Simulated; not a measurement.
Reactions of `N#CC[SiH3]`.

Program: an electronic-structure code. Geometries: PBE0-D4/def2-TZVP. ΔE: electronic, gas phase. CCSD(T)/CBS adds triple-zeta CCSD(T) − MP2 to the extrapolated MP2 energy (def2 sets, frozen cores). This one scheme is used for every species, atoms too. DFT in def2-TZVPP. Open shells (•) are unrestricted, without spin–orbit coupling. Spin–orbit coupling would lower the free atoms: a little for C, Si. def2 core potentials past Kr. For Br, In, Sn outer-core shells are correlated without core-valence functions, so the limit isn't a true one: a few kJ/mol of doubt a bond, and 10 to 20 or more in all where bonds break to atoms. Scalar relativity is left out up to krypton. Each species was taken in one conformer, which may not be the lowest.

| reaction | PBE-D4 (eV) | ωB97M-V (eV) | B2PLYP (eV) | HF/CBS(def2) (eV) | CCSD(T)/CBS(def2) (eV) |
| --- | --- | --- | --- | --- | --- |
| `N#CC[SiH3]` → `[SiH3]C1=NC1` | 1.62 | 1.79 | 1.88 | 2.08 | 1.82 |
| `N#CC[SiH3]` + `NCF` → `FCNC[SiH3]` + `C#N` | 0.82 | 0.77 | 0.81 | 0.85 | 0.75 |
| `N#CC[SiH3]` → `C[SiH2]C#N` | -0.52 | -0.59 | -0.59 | -0.58 | -0.61 |
| `N#CC[SiH3]` + `C=CCSC=C` → `C=CSC[SiH3]` + `C=CCC#N` | 0.14 | 0.12 | 0.15 | 0.14 | 0.12 |
| `N#CC[SiH3]` + `F[CH2][AlH][Br]` → `[SiH3][CH2][AlH][Br]` + `N#CCF` | -0.22 | -0.25 | -0.23 | -0.22 | -0.26 |
| `N#CC[SiH3]` + `[SnH4]` → `N#[C][SnH3]` + `C[SiH3]` | -0.29 | -0.40 | -0.41 | -0.43 | -0.47 |
| `N#CC[SiH3]` → 2 C• + 5 H• + N• + Si• | 36.48 | 35.88 | 35.52 | 25.82 | 35.70 |
| `N#CC[SiH3]` + `N[SiH2]O[SiH3]` → `[SiH3]N[SiH2]O[SiH3]` + `CC#N` | -0.57 | -0.63 | -0.62 | -0.70 | -0.65 |
| `N#CC[SiH3]` + `[OH][In]([F])[F]` → `[F][In]([F])[O][SiH3]` + `CC#N` | -0.87 | -1.04 | -1.09 | -1.34 | -1.08 |
| `N#CC[SiH3]` → `C#CN[SiH3]` | 1.19 | 1.21 | 1.21 | 1.23 | 1.21 |

Largest T1 diagnostic: 0.018, for `[OH][In]([F])[F]`.

Wall-clock times of runs on species here (3 to 14 atoms): PBE-D4/def2-TZVPP single point (21 runs), 0.35 to 6 s each on 2 to 4 threads, plus one NVIDIA H100 GPU for 2 of the runs; PBE0-D4/def2-TZVP vibrational analysis (16 runs), 3.6 s to 6.8 min each on 2 to 4 threads. They ran on various AMD EPYC, Arm Neoverse and Intel Xeon processors (where recorded). Some hosts and some GPUs were shared, and the program was a development build.
